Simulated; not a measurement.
## Nudged elastic band run: BClFH₅Si

Input file:

```yaml
crystal:
  periodic: [false, false, false]
  atoms:
    - { symbol: B, position_ang: [-0.140119, 0.878122, -0.285414] }
    - { symbol: H, position_ang: [0.211781, 1.46466, 0.702357] }
    - { symbol: Cl, position_ang: [1.018563, 0.059307, -1.306633] }
    - { symbol: F, position_ang: [-1.406483, 0.849665, -0.623242] }
    - { symbol: Si, position_ang: [0.638284, -2.759492, 1.285411] }
    - { symbol: H, position_ang: [-0.067056, -3.164295, 0.034843] }
    - { symbol: H, position_ang: [2.096058, -2.594519, 1.015668] }
    - { symbol: H, position_ang: [0.435818, -3.801785, 2.33455] }
    - { symbol: H, position_ang: [0.074654, -1.463465, 1.77226] }
basis:
  gaussian: { orbitals: def2-SVP }
hamiltonian:
  xc: pbe0
neb:
  order_check: false
  images: 5
  f_tol: 0.05
  max_iterations: 60
  final_atoms:
    - { symbol: B, position_ang: [-0.20150265, -0.76547759, -0.39646726] }
    - { symbol: H, position_ang: [0.97169609, 0.80343048, 1.98842092] }
    - { symbol: Cl, position_ang: [0.84840583, 0.14292314, -1.47634454] }
    - { symbol: F, position_ang: [-1.4327068, -0.32156675, -0.24685776] }
    - { symbol: Si, position_ang: [0.4639812, -2.45042866, 0.52263506] }
    - { symbol: H, position_ang: [0.43384173, -3.57483135, -0.46540447] }
    - { symbol: H, position_ang: [1.8741992, -2.2650109, 0.97808276] }
    - { symbol: H, position_ang: [-0.39572477, -2.81476627, 1.69034994] }
    - { symbol: H, position_ang: [0.29931017, 0.71392591, 2.33538535] }
  initial_path:
    images:
      - { positions_ang: [[-0.140119, 0.878122, -0.285414], [0.211781, 1.46466, 0.702357], [1.018563, 0.059307, -1.306633], [-1.406483, 0.849665, -0.623242], [0.638284, -2.759492, 1.285411], [-0.067056, -3.164295, 0.034843], [2.096058, -2.594519, 1.015668], [0.435818, -3.801785, 2.33455], [0.074654, -1.463465, 1.77226]] }
      - { positions_ang: [[-0.09710359, 0.58741113, -0.18370172], [0.14844196, 0.97282432, 0.98799822], [1.2055523, 0.04480355, -1.18587614], [-1.32698388, 0.5709302, -0.62073121], [0.58425501, -2.53427758, 1.08900053], [-0.1954457, -3.1180028, 0.04896341], [2.01131347, -2.53560755, 0.77774431], [0.40915579, -3.25667998, 2.27265331], [0.12231465, -1.26320328, 1.7437493]] }
      - { positions_ang: [[-0.05408819, 0.29670025, -0.08198944], [0.08510293, 0.48098864, 1.27363944], [1.3925416, 0.03030009, -1.06511929], [-1.24748476, 0.29219539, -0.61822043], [0.53022602, -2.30906315, 0.89259006], [-0.3238354, -3.07171061, 0.06308382], [1.92656894, -2.47669609, 0.53982063], [0.38249358, -2.71157495, 2.21075661], [0.16997529, -1.06294157, 1.7152386]] }
      - { positions_ang: [[-0.01107278, 0.00598938, 0.01972284], [0.02176389, -0.01084704, 1.55928066], [1.57953089, 0.01579664, -0.94436243], [-1.16798564, 0.01346059, -0.61570964], [0.47619702, -2.08384873, 0.69617959], [-0.45222511, -3.02541841, 0.07720423], [1.84182441, -2.41778464, 0.30189694], [0.35583137, -2.16646993, 2.14885992], [0.21763594, -0.86267985, 1.6867279]] }
      - { positions_ang: [[-0.0745494, -0.25116628, -0.1190072], [0.33840796, 0.2605788, 1.70232741], [1.33582254, 0.05817214, -1.1216898], [-1.25622602, -0.09821519, -0.49275901], [0.47212508, -2.20604204, 0.63833141], [-0.15686949, -3.20855606, -0.10366534], [1.85261601, -2.36686006, 0.52729221], [0.10531266, -2.38256871, 1.99602326], [0.24486068, -0.3371446, 1.90294705]] }
      - { positions_ang: [[-0.13802603, -0.50832194, -0.25773723], [0.65505202, 0.53200464, 1.84537417], [1.09211418, 0.10054764, -1.29901717], [-1.34446641, -0.20989097, -0.36980839], [0.46805314, -2.32823535, 0.58048324], [0.13848612, -3.39169371, -0.2845349], [1.8634076, -2.31593548, 0.75268749], [-0.14520606, -2.59866749, 1.8431866], [0.27208543, 0.18839066, 2.1191662]] }
      - { positions_ang: [[-0.20150265, -0.76547759, -0.39646726], [0.97169609, 0.80343048, 1.98842092], [0.84840583, 0.14292314, -1.47634454], [-1.4327068, -0.32156675, -0.24685776], [0.4639812, -2.45042866, 0.52263506], [0.43384173, -3.57483135, -0.46540447], [1.8741992, -2.2650109, 0.97808276], [-0.39572477, -2.81476627, 1.69034994], [0.29931017, 0.71392591, 2.33538535]] }
```

Run as:

```bash
$ dft run input.yaml --threads 2 --pin off --max-ram 3072MiB --backend cpu --events-out ev --progress --plain --runs-dir out
```

Output, in part (warnings, iteration lines, the closing report on the highest movable image, with atoms numbered from 0):

```
NEB end point (image 0): max|allowed force component| = 4.038e-3 eV/Å (the criterion of neb.relax_end_points is 1.000e-2)
NEB end point (image 6): max|allowed force component| = 2.758e-2 eV/Å (the criterion of neb.relax_end_points is 1.000e-2)
NEB iter   1: max|band force component| = 7.750e0 eV/Å  barrier→ = 5.0262 eV  barrier← = 4.5526 eV  Δτ_max = 0.2000 Å  (178 SCF iters)
NEB iter   2: max|band force component| = 2.619e0 eV/Å  barrier→ = 3.3717 eV  barrier← = 2.8981 eV  Δτ_max = 0.2000 Å  (152 SCF iters)
NEB iter   3: max|band force component| = 1.713e0 eV/Å  barrier→ = 2.1131 eV  barrier← = 1.6395 eV  Δτ_max = 0.2000 Å  (157 SCF iters)
NEB iter   4: max|band force component| = 3.867e0 eV/Å  barrier→ = 2.0217 eV  barrier← = 1.5480 eV  Δτ_max = 0.1018 Å  (154 SCF iters)
NEB iter   5: max|band force component| = 3.510e0 eV/Å  barrier→ = 1.7327 eV  barrier← = 1.2590 eV  Δτ_max = 0.0999 Å  (138 SCF iters)
NEB iter   6: max|band force component| = 6.103e-1 eV/Å  barrier→ = 1.7211 eV  barrier← = 1.2475 eV  Δτ_max = 0.2000 Å  (141 SCF iters)
NEB iter   7: max|band force component| = 1.864e0 eV/Å  barrier→ = 1.6744 eV  barrier← = 1.2007 eV  Δτ_max = 0.1000 Å  (149 SCF iters)
NEB iter   8: max|band force component| = 5.132e-1 eV/Å  barrier→ = 1.6333 eV  barrier← = 1.1597 eV  Δτ_max = 0.2000 Å  (143 SCF iters)
NEB iter   9: max|band force component| = 3.699e0 eV/Å  barrier→ = 1.5387 eV  barrier← = 1.0650 eV  Δτ_max = 0.0995 Å  (147 SCF iters)
NEB iter  10: max|band force component| = 1.556e0 eV/Å  barrier→ = 1.5070 eV  barrier← = 1.0334 eV  Δτ_max = 0.1989 Å  (142 SCF iters)
NEB iter  11: max|band force component| = 6.647e-1 eV/Å  barrier→ = 1.4786 eV  barrier← = 1.0049 eV  Δτ_max = 0.1964 Å  (144 SCF iters)
NEB iter  12: max|band force component| = 2.969e0 eV/Å  barrier→ = 1.6631 eV  barrier← = 1.1895 eV  Δτ_max = 0.1007 Å  (146 SCF iters)
NEB iter  13: max|band force component| = 9.081e-1 eV/Å  barrier→ = 1.5536 eV  barrier← = 1.0800 eV  Δτ_max = 0.1396 Å  (141 SCF iters)
NEB iter  14: max|band force component| = 8.886e-1 eV/Å  barrier→ = 1.5293 eV  barrier← = 1.0556 eV  Δτ_max = 0.0979 Å  (146 SCF iters)
NEB iter  15: max|band force component| = 1.607e-1 eV/Å  barrier→ = 1.5141 eV  barrier← = 1.0404 eV  CI = image 3  Δτ_max = 0.0589 Å  (138 SCF iters)
NEB iter  16: max|band force component| = 1.795e-1 eV/Å  barrier→ = 1.5132 eV  barrier← = 1.0395 eV  CI = image 3  Δτ_max = 0.0295 Å  (144 SCF iters)
NEB iter  17: max|band force component| = 1.565e-1 eV/Å  barrier→ = 1.5094 eV  barrier← = 1.0357 eV  CI = image 3  Δτ_max = 0.0295 Å  (147 SCF iters)
NEB iter  18: max|band force component| = 1.172e-1 eV/Å  barrier→ = 1.5060 eV  barrier← = 1.0323 eV  CI = image 3  Δτ_max = 0.0295 Å  (148 SCF iters)
NEB iter  19: max|band force component| = 3.338e-1 eV/Å  barrier→ = 1.5030 eV  barrier← = 1.0294 eV  CI = image 3  Δτ_max = 0.0147 Å  (148 SCF iters)
NEB iter  20: max|band force component| = 1.040e-1 eV/Å  barrier→ = 1.5018 eV  barrier← = 1.0282 eV  CI = image 3  Δτ_max = 0.0295 Å  (141 SCF iters)
NEB iter  21: max|band force component| = 1.011e0 eV/Å  barrier→ = 1.4996 eV  barrier← = 1.0260 eV  CI = image 3  Δτ_max = 0.0148 Å  (148 SCF iters)
NEB iter  22: max|band force component| = 3.114e-1 eV/Å  barrier→ = 1.4988 eV  barrier← = 1.0251 eV  CI = image 3  Δτ_max = 0.0295 Å  (134 SCF iters)
NEB iter  23: max|band force component| = 6.964e-2 eV/Å  barrier→ = 1.4974 eV  barrier← = 1.0238 eV  CI = image 3  Δτ_max = 0.0591 Å  (147 SCF iters)
NEB iter  24: max|band force component| = 8.310e-1 eV/Å  barrier→ = 1.4967 eV  barrier← = 1.0230 eV  CI = image 3  Δτ_max = 0.0294 Å  (145 SCF iters)
NEB iter  25: max|band force component| = 1.829e-1 eV/Å  barrier→ = 1.4964 eV  barrier← = 1.0227 eV  CI = image 3  Δτ_max = 0.0589 Å  (140 SCF iters)
NEB iter  26: max|band force component| = 6.735e-1 eV/Å  barrier→ = 1.4963 eV  barrier← = 1.0227 eV  CI = image 3  Δτ_max = 0.0294 Å  (128 SCF iters)
NEB iter  27: max|band force component| = 8.085e-1 eV/Å  barrier→ = 1.4963 eV  barrier← = 1.0227 eV  CI = image 3  Δτ_max = 0.0147 Å  (120 SCF iters)
NEB iter  28: max|band force component| = 5.151e-1 eV/Å  barrier→ = 1.4963 eV  barrier← = 1.0227 eV  CI = image 3  Δτ_max = 0.0295 Å  (120 SCF iters)
NEB iter  29: max|band force component| = 1.759e-1 eV/Å  barrier→ = 1.4963 eV  barrier← = 1.0227 eV  CI = image 3  Δτ_max = 0.0294 Å  (122 SCF iters)
NEB iter  30: max|band force component| = 2.260e-1 eV/Å  barrier→ = 1.4963 eV  barrier← = 1.0227 eV  CI = image 3  Δτ_max = 0.0147 Å  (122 SCF iters)
NEB iter  31: max|band force component| = 1.493e-1 eV/Å  barrier→ = 1.4963 eV  barrier← = 1.0227 eV  CI = image 3  Δτ_max = 0.0147 Å  (108 SCF iters)
NEB iter  32: max|band force component| = 2.386e-2 eV/Å  barrier→ = 1.4963 eV  barrier← = 1.0227 eV  CI = image 3  Δτ_max = 0.0000 Å  (231 SCF iters)
Total energy: -23855.14266584 eV, -876.6603233733 hartree
Atom 0 at     0.017993    -0.251581     0.218225 Å, force    -0.000027    -0.000089     0.000213 eV/Å
Atom 1 at     0.426114     0.636098     1.139370 Å, force    -0.000065     0.000028     0.000039 eV/Å
Atom 2 at     1.092949     0.076784    -1.195732 Å, force     0.000010     0.000011    -0.000091 eV/Å
Atom 3 at    -1.328868    -0.121345     0.086826 Å, force     0.000113     0.000027    -0.000156 eV/Å
Atom 4 at     0.482652    -2.272714     0.787513 Å, force     0.000067     0.000010    -0.000044 eV/Å
Atom 5 at    -0.072763    -2.949510    -0.419590 Å, force    -0.000067     0.000008     0.000027 eV/Å
Atom 6 at     1.950572    -2.508065     0.909426 Å, force    -0.000032     0.000008    -0.000059 eV/Å
Atom 7 at    -0.212258    -2.772420     2.013654 Å, force     0.000028    -0.000010     0.000050 eV/Å
Atom 8 at     0.505109    -0.369050     1.390108 Å, force    -0.000026     0.000007     0.000021 eV/Å
Dipole moment:     0.190923    -0.105293     0.459125 e Å
```

The run converged. Neighbouring images differ by up to 1.3 eV, so the band resolves the path poorly. A vibrational analysis at the climbing image gives one clearly imaginary mode, 967i cm⁻¹: a first-order saddle point. The orbitals stay closed-shell, which can raise the energy where a bond breaks towards radicals; this wasn't checked here.

Final band (atoms are numbered from 1 in the order of the input):

```tsv
image	path coordinate (Å)	energy (eV)	B1–H2 (Å)	Si5–H9 (Å)	B1–Si5 (Å)
0	0.00	0.00	1.20	1.49	4.04
1	1.07	0.02	1.20	1.49	3.58
2	2.13	0.19	1.20	1.51	2.93
3	3.19	1.50	1.34	2.00	2.15
4	3.99	0.82	2.04	2.57	2.02
5	4.78	0.52	2.63	3.10	2.03
6	5.58	0.47	3.09	3.65	2.03
```

Run time: 4.1 min on 2 threads of Intel(R) Xeon(R) Platinum 8488C (Sapphire Rapids), with other jobs on the host, peak memory 0.2 GiB.
